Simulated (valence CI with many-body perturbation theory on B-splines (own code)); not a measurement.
**Mt5+: calculated level list**

Method: valence CI with perturbative core correlation (CI+MBPT): four valence electrons over a frozen Dirac-Fock core [Rn] 5f14, radial functions for each j: 7 s, 7 p, 8 d, 6 f, 4 g, 1 h, with the one-electron correlation potential Σ1, the two-electron term Σ2, the three-electron term Σ3, Breit, model QED; selected CI, second order for the rest, scaled by the run's own slope (own B-spline code, finite nucleus).

No measured spectrum was set against this ion. As an estimate, terms of the open shell hold to 2 to 4 % of their energy, and close levels can change places; different configurations can be misplaced against each other by 1,000 to 8,000 cm⁻¹. Among the levels kept, up to 320 cm⁻¹ of a level comes from second order outside the variational space, and about a tenth of that is noise between levels of different J, which matters for small intervals. The start configuration was taken from a lighter ion of the sequence.

Levels 181 to 207 of 207, with energies above the lowest level, (6d3/2^4) J=0. "Leading %" is the weight of the configuration and term that name the level; weights of strongly mixed levels are sums over their largest components and can fall short. In the jj column 3d3/2^4 stands for four electrons in 3d with j = 3/2. Lifetimes count E1, E2, E3, M1 and M2 decay at the calculated energies, and are blank where another channel may lead or the interval is too uncertain; long ones can be off by a factor of two.

```csv
No.,Configuration,Term,J,E (cm⁻¹),Leading %,Lifetime,Second component,Leading jj
181,6d³7p,³D°,1,237660,29,107 ps,15 % 6d³7p ³S°,6d3/2 6d5/2^2 7p3/2 (47 %)
182,6d³7p,³F°,4,239080,27,132 ps,14 % 6d²7s7p ³F°,6d3/2 6d5/2^2 7p3/2 (45 %)
183,6d³7p,³D°,1,239280,23,114 ps,10 % 6d³7p ³S°,6d3/2 6d5/2^2 7p3/2 (51 %)
184,6d³7p,³H°,6,239980,61,108 ps,25 % 6d³7p ¹I°,6d3/2 6d5/2^2 7p3/2 (94 %)
185,6d²7s7p,³H°,5,240690,25,223 ps,17 % 6d²7s7p ⁵G°,6d5/2^2 7s 7p1/2 (62 %)
186,6d²7s7p,⁵D°,0,240750,70,131 ps,11 % 6d³7p ³P°,6d3/2^2 7s 7p3/2 (73 %)
187,6d²7s7p,⁵D°,1,240760,31,105 ps,16 % 6d³7p ³D°,6d3/2^2 7s 7p3/2 (48 %)
188,6d²7s7p,⁵F°,3,241020,17,143 ps,10 % 6d³7p ³D°,6d3/2^2 7s 7p3/2 (40 %)
189,6d³7p,³I°,7,241810,98,198 ps,,6d3/2 6d5/2^2 7p3/2 (98 %)
190,6d²7s7p,³D°,2,241830,17,165 ps,16 % 6d²7s7p ³P°,6d5/2^2 7s 7p1/2 (50 %)
191,6d³7p,³D°,3,242240,24,108 ps,14 % 6d³7p ¹F°,6d3/2 6d5/2^2 7p3/2 (61 %)
192,6d³7p,¹D°,2,242800,17,150 ps,16 % 6d³7p ³D°,6d3/2 6d5/2^2 7p3/2 (62 %)
193,6d³7p,¹H°,5,243660,39,80.5 ps,36 % 6d³7p ³G°,6d3/2 6d5/2^2 7p3/2 (90 %)
194,6d³7p,³G°,4,244020,38,124 ps,24 % 6d³7p ¹G°,6d3/2 6d5/2^2 7p3/2 (84 %)
195,6d³7p,³P°,2,244190,27,109 ps,15 % 6d³7p ³D°,6d3/2 6d5/2^2 7p3/2 (59 %)
196,6d²7s7p,³F°,3,244670,20,175 ps,9 % 6d³7p ³D°,6d5/2^2 7s 7p1/2 (53 %)
197,6d³7p,³F°,4,245050,30,167 ps,23 % 6d²7s7p ³G°,6d5/2^2 7s 7p1/2 (42 %)
198,6d³7p,¹P°,1,246610,30,105 ps,12 % 6d³7p ³P°,6d3/2 6d5/2^2 7p3/2 (48 %)
199,6d³7p,³F°,2,246770,23,94.8 ps,12 % 6d³7p ¹D°,6d3/2 6d5/2^2 7p3/2 (59 %)
200,6d³7p,³G°,5,247670,73,129 ps,5 % 6d²7s7p ³G°,6d3/2 6d5/2^2 7p3/2 (78 %)
201,6d³7p,¹F°,3,247780,16,116 ps,11 % 6d²7s7p ¹F°,6d3/2 6d5/2^2 7p3/2 (47 %)
202,6d³7p,³F°,4,248390,35,130 ps,11 % 6d²7s7p ³F°,6d3/2 6d5/2^2 7p3/2 (46 %)
203,6d²7s7p,³D°,3,249150,14,107 ps,13 % 6d³7p ³D°,6d5/2^2 7s 7p1/2 (38 %)
204,6d²7s7p,⁵G°,4,249270,16,113 ps,15 % 6d³7p ³F°,6d3/2 6d5/2^2 7p3/2 (42 %)
205,6d³7p,¹D°,2,249560,14,148 ps,13 % 6d²7s7p ³D°,6d3/2 6d5/2^2 7p3/2 (28 %)
206,6d³7p,³D°,1,250030,26,126 ps,17 % 6d³7p ¹P°,6d3/2 6d5/2^2 7p3/2 (62 %)
207,6d³7p,³D°,3,251790,18,92.2 ps,12 % 6d³7p ³F°,6d3/2 6d5/2^2 7p3/2 (48 %)
```

Where two levels of one J and parity lie close, their mixing, g and order are uncertain.

Time and hardware: the run behind this needed 6.3 min of wall time on one thread of Intel Xeon at 2.3 GHz. The host was shared with other jobs.
